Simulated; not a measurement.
The numbers below are computed, except where a source is named.
Problem. The radium ion Ra16+, configuration [Xe] 4f14 5d4 (the NIST ground configuration). Level of theory: scalar-relativistic Kohn-Sham, BLYP, spin-polarised, spherical densities, finite nucleus; open shells are filled with parallel spins first (spin-orbit coupling, left out, can overturn this in heavy ions); Fermi nuclear charge, rms radius 5.7211 fm (a radial shooting solver on a logarithmic mesh with Libxc functionals). Some entries of the table are withheld. Estimate them.

| orbital | occ. | eigenvalue (eV) | r(max) (bohr) |
|---|---|---|---|
| 1s up | 1 | -104443.3 | 0.008785 |
| 1s down | 1 | -104443.3 | 0.008785 |
| 2s up | 1 | -19452.54 | 0.05166 |
| 2s down | 1 | -19451.68 | 0.05166 |
| 2p up | 3 | -16449.58 | 0.04363 |
| 2p down | 3 | -16448.85 | 0.04363 |
| 3s up | 1 | -5055.786 | 0.1459 |
| 3s down | 1 | -5055.418 | 0.1459 |
| 3p up | 3 | -4211.592 | 0.1475 |
| 3p down | 3 | -4211.188 | 0.1475 |
| 3d up | 5 | -3427.116 | 0.1203 |
| 3d down | 5 | -3426.464 | 0.1204 |
| 4s up | 1 | -1467.619 | 0.3256 |
| 4s down | 1 | -1466.795 | 0.3257 |
| 4p up | 3 | -1190.590 | 0.3458 |
| 4p down | 3 | -1189.807 | 0.3459 |
| 4d up | 5 | -894.3551 | 0.3494 |
| 4d down | 5 | -893.4285 | 0.3495 |
| 4f up | 7 | -574.1979 | 0.3065 |
| 4f down | 7 | -573.1485 | 0.3065 |
| 5s up | 1 | -531.0287 | 0.6799 |
| 5s down | 1 | -526.5647 | 0.6776 |
| 5p up | 3 | -443.0619 | 0.7474 |
| 5p down | 3 | -437.9672 | 0.7449 |
| 5d up | 4 | (1) | 0.8328 |
| 5d down | 0 | (2) | 0.8308 |

Solution. 
(1) 5d up eigenvalue (eV): -342.9696
(2) 5d down eigenvalue (eV): -337.6635

Cost: the run behind this needed 0.28 s of wall time on one thread (processor not recorded).
